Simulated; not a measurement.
Species: Np II. Configuration: [Rn] 5f4 6d1 7s1. Calculated with a radial shooting solver on a logarithmic mesh with Libxc functionals: Dirac Kohn-Sham, PBE, spin-unpolarised, spherical densities, point nucleus; open shells fill j = l - 1/2 first.

Normalised radial functions P(r) = r R(r) (large component), r in bohr:

```
   r/bohr * 7s1/2, o 6d3/2 (the largest magnitude, 0.641, reaches the edge; | marks zero, & curves that meet)
 0.001393                             o*
 0.001918                             o*
 0.002621                             o *
 0.003609                             o *
  0.00497                             o *
  0.00679                             o *
 0.009351                             o*
  0.01288                             o*
  0.01773                            *|o
  0.02423                           * |o
  0.03336                          *  | o
  0.04595                           * |   o
  0.06277                             *    o
  0.08644                             |  *  o
    0.119                             |   &
   0.1626                           o *
    0.224                      o *    |
   0.3084                      o   *  |
   0.4214                             | o  *
   0.5803                             |      *   o
   0.7991                          *  |         o
    1.092                *         o  |
    1.503          o           *      |
     2.07  o                          |          *
    2.828    o                        |                       *
    3.895            o                |                       *
    5.364                     o       |             *
    7.328                          o  |    *
    10.09                             o*
```

7s1/2: eigenvalue -9.366 eV, 6 radial nodes at r = 0.0151, 0.0622, 0.160, 0.350, 0.743, 1.71 bohr, <r> = 3.72 bohr, 90 % of the charge inside 5.36 bohr. 6d3/2: eigenvalue -8.138 eV, 3 radial nodes at r = 0.150, 0.400, 1.03 bohr, <r> = 2.85 bohr, 90 % of the charge inside 4.39 bohr.

Timing: the run behind this took 0.24 s of wall time on one thread (processor not recorded).
